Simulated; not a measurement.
**Relative stability**

The two ends of one reaction step of CH5AlClNO, closed shell (PBE0-D4/def2-TZVP).

A:

Al1  (-1.230, 1.093, 0.614)
N2  (0.294, 0.354, -0.448)
C3  (0.644, -1.059, -0.197)
O4  (-2.421, 1.453, -0.400)
H5  (-0.092, 0.472, -1.384)
Cl6  (-0.484, 0.994, 2.582)
H7  (1.129, 0.930, -0.390)
H8  (-0.250, -1.669, -0.321)
H9  (0.997, -1.158, 0.828)
H10  (1.413, -1.411, -0.886)
(Å)

B:

```
atom    x (Å)    y (Å)    z (Å)
 Al1  -0.7083   1.1151   0.5630
  N2   0.6708   0.0351   0.4271
  C3   0.8604  -1.0956  -0.4555
  O4  -2.1082   0.9936  -0.3692
  H5  -2.2655   0.3360  -1.0428
 Cl6  -0.6183   2.6549   1.9695
  H7   1.4654   0.1892   1.0290
  H8  -0.0216  -1.2338  -1.0861
  H9   1.0096  -2.0328   0.0933
 H10   1.7155  -0.9616  -1.1282
```

Program: an electronic-structure code. Basis: def2-TZVPP. Cores are frozen in the correlated methods. B3LYP uses VWN-RPA correlation.

Question: Which structure is lower at CCSD(T), and by how much? (Judge from chemistry; the value comes from the calculation.)

Answer: By the calculation: B, by 41.85 kcal/mol (electronic energy, against the other). By their contacts, A is CH₅AlClNO ([CH3][NH2][Al]([O])[Cl]) and B is CH₅AlClNO ([CH3][NH][Al]([OH])[Cl]).

All methods give the same order:

```
      method  E(B) − E(A) (kcal/mol)
       SPW92                  -38.42
      PBE-D4                  -36.85
     BLYP-D4                  -36.48
   r2SCAN-D4                  -40.87
      B97M-V                  -42.01
     PBE0-D4                  -42.25
    B3LYP-D4                  -41.10
  r2SCAN0-D4                  -44.58
    BHLYP-D4                  -46.48
CAM-B3LYP-D4                  -43.38
     wB97X-V                  -43.34
     wB97M-V                  -42.72
      B2PLYP                  -40.53
    PBE-QIDH                  -43.49
  RPA on PBE                  -39.53
          HF                  -52.48
         MP2                  -40.34
        CCSD                  -44.33
     CCSD(T)                  -41.85
```

No T1 diagnostic of these runs exceeds 0.017.

Labels in which every atom is bracketed show which atoms are joined, not bond orders.

For scale, one of the runs: CCSD(T)/def2-TZVPP, 247 basis functions, launched by `dft run in.yaml --threads 4 --pin off --events-out ev --progress --plain --max-ram 9574MiB`. Hardware: 4 CPU threads of an AMD EPYC, shared host. Wall time 4.3 min; peak host memory 5 GiB.
